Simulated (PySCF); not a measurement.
Static response to an electric field

Species: Ti(CH2SiH3)4, C4H20Si4Ti (singlet state).
Geometry (PBE0-D3(BJ)/def2-SVP, Å), atoms numbered from 1 in this order:
```
atom  x, y, z in Å
Ti1    0.0077   -0.0147   -0.0020
C2     0.0254   -0.0403    2.0457
Si3   -1.6509   -0.0993    2.8739
H4     0.6353   -0.9233    2.3176
H5     0.5767    0.8679    2.3568
H6    -2.3988    1.1657    2.5868
H7    -2.4635   -1.2395    2.3424
H8    -1.5662   -0.2569    4.3608
C9     1.9349   -0.0234   -0.6944
Si10   2.9538    1.5017   -0.3246
H11    2.4078   -0.9218   -0.2530
H12    1.8497   -0.1820   -1.7868
H13    2.2789    2.7269   -0.8575
H14    3.1016    1.6688    1.1563
H15    4.3276    1.4431   -0.9182
C16   -0.9453    1.6760   -0.6569
Si17  -0.9270    1.9490   -2.5078
H18   -1.9863    1.6020   -0.2880
H19   -0.4488    2.5125   -0.1282
H20    0.4795    1.9862   -3.0199
H21   -1.6320    0.8202   -3.1945
H22   -1.5968    3.2248   -2.9179
C23   -0.9861   -1.6660   -0.6955
Si24  -0.4235   -3.3210   -0.0292
H25   -2.0494   -1.4881   -0.4434
H26   -0.8837   -1.6381   -1.7977
H27    1.0186   -3.5460   -0.3666
H28   -0.5533   -3.3575    1.4615
H29   -1.2054   -4.4691   -0.5893
```

Level: wB97X-D/def2-SVPD (PySCF), static field, nuclei fixed, core orbitals frozen in the response. The polarisability tensor in these axes (au):

```
x   199.78  10.41  -8.32
y    10.41 211.15 -13.95
z    -8.32 -13.95 205.31
```

Give the principal values, the mean and the anisotropy Δα = √{½[(α1 − α2)² + (α2 − α3)² + (α1 − α3)²]}.

Principal values 193.59, 194.01 and 228.64 au; mean 205.41 au = 30.44 Å³ = 33.87 × 10⁻⁴⁰ C²·m²/J; Δα = 34.84 au (17 % of the mean).

What is the dipole moment?

0.05 D at this geometry.

Estimate the molar refractivity from the static electronic polarisability.

Lorentz–Lorenz: R = (4π/3)N_A α = 2.5225 cm³/(mol·Å³) × 30.44 Å³ = 76.8 cm³/mol, in the limit of long wavelengths.

Give the eigenvalues of the traceless quadrupole moment Θ = ½Σq(3rr − r²1), origin at the centre of nuclear charge.

-6.06, 2.95, 3.10 D·Å. The values depend on the origin, since the dipole doesn't vanish. The electronic extent ⟨r²⟩ about the same centre is 3702 bohr², a root-mean-square distance of 2.92 Å for the 122 electrons.

Sum over states: ᾱ = Σ f/ω², ω in Eh. What share falls to these 15 lowest TDDFT singlets (eV, f)? 3.82, 0.0007; 3.83, 0.0006; 3.85, 0.0000; 4.07, 0.0006; 4.10, 0.0028; 4.10, 0.0030; 4.74, 0.0001; 4.77, 0.0081; 5.02, 0.0097; 5.03, 0.0101; 5.15, 0.0000; 5.23, 0.0001; 5.37, 0.0103; 5.38, 0.0481; 5.39, 0.0473.

They add up to 3.90 au, 1.9 % of the 205.41 au; the largest single term is 1.23 au, from the state at 5.38 eV. Terms in order: 0.03, 0.03, 0.00, 0.03, 0.13, 0.13, 0.00, 0.26, 0.28, 0.30, 0.00, 0.00, 0.27, 1.23, 1.20 au. Higher excitations give the rest. The strengths listed sum to 0.142.

Geometry: PBE0-D3(BJ)/def2-SVP; no solvent, vibrations or thermal averaging.

The pairwise dispersion term of wB97X-D wasn't added to the energies; at a given geometry it leaves orbitals and properties as they are.

Timing: the TDDFT wB97X-D/def2-SVPD run behind this (29 atoms in its input) needed 6.3 min (wall time) on 2 threads of Intel Xeon Platinum 8259CL, with a peak memory of 3.3 GiB. The host was shared with other jobs.
